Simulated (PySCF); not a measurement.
**¹⁹F chemical shifts**

How the numbers were obtained: shielding tensors at PBE0/pcSseg-1 (GIAO), geometry: GFN2-xTB, in PySCF 2.14 (one averaged value for each set of equivalent atoms, relativity neglected, one computed conformer, in vacuum).

Shieldings were converted by a linear fit to measured shifts: ¹⁹F: δ = 146.13 − 0.903σ +14.6 on sp3 carbon (rms 6.0 ppm, 223 shifts, 7.0 ppm with the 5 outliers that the fit left out vs CFCl3, solution or neat liquid). Occasional misses reach two or three times the rms, and more in compound classes unlike the fitted ones.

(1) Give the ¹⁹F shifts of `C=C(C)[Si@@H]1C=CC(C(F)F)=C1`, `C#CC(F)(F)C(F)(F)F`.

(2) Order these by ¹⁹F shift, lowest first.
A. FC/C=C\[SiH2]S[SiH3]
B. CC[C@H](F)C#N
C. C=CC/C(=C\C(F)(F)F)CO

Answers

(1) 
| compound | environment | δ (ppm) |
| --- | --- | --- |
| [CH2:1]=[C:2]([CH3:3])[Si@@H:4]1[CH:5]=[CH:6][C:7]([CH:8]([F:9])[F:10])=[CH:11]1 | F9: fluorine of a CF2 group | -110.7 |
| [CH2:1]=[C:2]([CH3:3])[Si@@H:4]1[CH:5]=[CH:6][C:7]([CH:8]([F:9])[F:10])=[CH:11]1 | F10: fluorine of a CF2 group | -128.4 |
| [CH:1]#[C:2][C:3]([F:4])([F:5])[C:6]([F:7])([F:8])[F:9] | F7/8/9: fluorine of a CF3 group (×3) | -80.2 |
| [CH:1]#[C:2][C:3]([F:4])([F:5])[C:6]([F:7])([F:8])[F:9] | F4/5: fluorine of a CF2 group (×2) | -101.5 |

(2) A (-233.5 ppm, fluorine on an sp3 carbon), B (-197.5 ppm, fluorine on an sp3 carbon), C (-57.1 ppm, fluorine of a CF3 group).

Time and hardware: 5 timed runs behind this (PBE0/pcSseg-1 NMR shielding; inputs of 10 to 21 atoms) took 14 to 89 s of wall time each (median 18 s), on one thread of various AMD EPYC and Arm Neoverse processors (where recorded). Some hosts were shared with other jobs.
